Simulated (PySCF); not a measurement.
B(F)2(NMe2) (C₂H₆BF₂N), SMILES CN(C)B(F)F. Atoms are numbered in the order given.

```xyz
12

B      0.0000     0.0000     0.7847
F      0.0000     1.1397     1.4814
F      0.0000    -1.1397     1.4814
N      0.0000     0.0000    -0.6140
C      0.0000     1.2250    -1.3900
C      0.0000    -1.2250    -1.3900
H      0.8914     1.2845    -2.0414
H     -0.8914     1.2845    -2.0414
H      0.0000     2.0959    -0.7226
H     -0.8914    -1.2845    -2.0414
H      0.8914    -1.2845    -2.0414
H      0.0000    -2.0959    -0.7226
```

Geometry optimised at B3LYP-D3(BJ)/def2-SVP. One conformer was computed; it need not be the lowest.

Level of theory: PBE/def2-TZVP in PySCF.

ESP charges are fitted to the potential on shells at 1.4 to 2.0 van der Waals radii. Atomic charges (e):

```json
[
 {"atom": "B1", "IAO": "0.66", "Mulliken": "0.33", "meta-Löwdin": "0.55", "ESP fit": "0.46"},
 {"atom": "F2", "IAO": "-0.32", "Mulliken": "-0.24", "meta-Löwdin": "-0.30", "ESP fit": "-0.25"},
 {"atom": "F3", "IAO": "-0.32", "Mulliken": "-0.24", "meta-Löwdin": "-0.30", "ESP fit": "-0.25"},
 {"atom": "N4", "IAO": "-0.27", "Mulliken": "-0.02", "meta-Löwdin": "-0.18", "ESP fit": "0.11"},
 {"atom": "C5", "IAO": "-0.32", "Mulliken": "-0.30", "meta-Löwdin": "-0.25", "ESP fit": "-0.51"},
 {"atom": "C6", "IAO": "-0.32", "Mulliken": "-0.30", "meta-Löwdin": "-0.25", "ESP fit": "-0.51"},
 {"atom": "H7", "IAO": "0.14", "Mulliken": "0.12", "meta-Löwdin": "0.11", "ESP fit": "0.16"},
 {"atom": "H8", "IAO": "0.14", "Mulliken": "0.12", "meta-Löwdin": "0.11", "ESP fit": "0.16"},
 {"atom": "H9", "IAO": "0.17", "Mulliken": "0.15", "meta-Löwdin": "0.14", "ESP fit": "0.17"},
 {"atom": "H10", "IAO": "0.14", "Mulliken": "0.12", "meta-Löwdin": "0.11", "ESP fit": "0.16"},
 {"atom": "H11", "IAO": "0.14", "Mulliken": "0.12", "meta-Löwdin": "0.11", "ESP fit": "0.16"},
 {"atom": "H12", "IAO": "0.17", "Mulliken": "0.15", "meta-Löwdin": "0.14", "ESP fit": "0.17"}
]
```

Computed Mayer and Wiberg (Löwdin basis) orders of the bonds:
```tsv
bond	Mayer	Wiberg
B1–F2	1.19	2.05
B1–F3	1.19	2.05
B1–N4	1.37	1.59
N4–C5	0.95	1.25
N4–C6	0.95	1.25
C5–H7	0.96	0.91
C5–H8	0.96	0.91
C5–H9	0.96	0.90
C6–H10	0.96	0.91
C6–H11	0.96	0.91
C6–H12	0.96	0.90
```
